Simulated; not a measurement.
Reactions of C5H12O (`CC(C)CCO`).

Calculated with an electronic-structure code (gas phase, PBE0-D4/def2-TZVP geometries, no zero-point term in ΔE). CCSD(T)/CBS is the MP2 limit (def2-TZVPP, def2-QZVPP) plus CCSD(T) − MP2 in def2-TZVPP, frozen cores. This one scheme is used for every species, atoms too. No spin–orbit coupling; open shells (•) take unrestricted orbitals. Spin–orbit coupling would lower the free atoms: a little for C, O. Bonds to As are less sure, by a few kJ/mol each and by 10 to 20 or more in all where they break to atoms, as the def2 sets lack core-valence functions. Scalar relativity is left out up to krypton. Each species was taken in one conformer, which may not be the lowest.

Q: Order these by ΔE at CCSD(T)/CBS, lowest first. (An estimate is asked.)
A. `CC(C)CCO` → `[CH2]` (triplet) + `CCCCO`
B. `CC(C)CCO` → 5 C• + 12 H• + O•
C. `CC(C)CCO` + `C#CC[SiH3]` → `C#CC[SiH2]C` + `CCCCO`
D. `CC(C)CCO` + H₂ → `CCCCO` + CH₄
E. `CC(C)CCO` + H₂S → `CC(C)CS` + CH₃OH
F. `CC(C)CCO` + H₂ → `CCC(C)C` + H₂O
G. `CC(C)CCO` + `[SiH3][AsH2]` → `OC[SiH2][AsH2]` + `CC(C)C`
H. `CC(C)CCO` + `N[SiH3]` → `OCCN[SiH3]` + `CCC`

A: F (-1.12 eV), D (-0.64 eV), C (-0.41 eV), G (-0.15 eV), E (+0.20 eV), H (+0.36 eV), A (+4.57 eV), B (+73.50 eV).

Largest T1 diagnostic: 0.012, for `C#CC[SiH3]`.

Wall-clock times of runs on species here: PBE0-D4/def2-TZVP vibrational analysis (14 runs), 0.15 s to 3.7 min each. They ran on 2 to 4 threads of various AMD EPYC, Arm Neoverse and Intel Xeon processors (where recorded). Some shared hosts; development build.
